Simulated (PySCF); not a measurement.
Positional isomers: furan fluoro+boryl. Isolated molecules, 0 K electronic values unless said otherwise. One relaxed conformer stands for each flexible species; it need not be the lowest. Strings in code marks are SMILES. All members: neutral, multiplicity 1. Level: M06-2X/def2-TZVP // B3LYP-D3(BJ)/def2-SVP (PySCF), beside PBE-D3(BJ)/def2-TZVP // B3LYP-D3(BJ)/def2-SVP (PySCF) at the same geometries. Delta-SCF ions had no search for a lower state.  The removal energy is E(N − 1 electrons) − E(N electrons) at the parent's geometry.

```csv
species,"vertical ionisation energy (Delta-SCF), PBE (eV)","vertical ionisation energy (Delta-SCF), M06-2X (eV)"
`Bc1coc(F)c1` (H–B–C–C torsion 0°),9.08,9.26
`Bc1ccoc1F` (H–B–C–C torsion 180°),9.11,9.29
`Bc1cocc1F` (H–B–C–C torsion 180°),9.21,withheld
`Bc1ccc(F)o1` (H–B–C–O torsion 180°),9.22,9.32
`Bc1cc(F)co1` (H–B–C–O torsion 0°),9.32,9.41
`Bc1occc1F` (H–B–C–O torsion 180°),9.40,9.47
```

Fit y = a + b·x, y being the vertical ionisation energy (Delta-SCF) at the first level, to the 5 complete rows by least squares, with x = the PBE value in eV. Give a, b and the rms residual, and predict the withheld value.

Means of the 5 rows: x̄ = 9.226, ȳ = 9.35 eV. Σ(x − x̄)² = 0.07392 and Σ(x − x̄)(y − ȳ) = 0.0468, so b = 0.633 and a = ȳ − b·x̄ = 3.510 eV. The rms residual is 0.014 eV. At x = 9.21 the line gives 9.34 eV. The run for `Bc1cocc1F` (H–B–C–C torsion 180°) gave 9.37 eV, so the line is off by 0.03 eV, more than twice the rms residual.

Codes: PySCF.
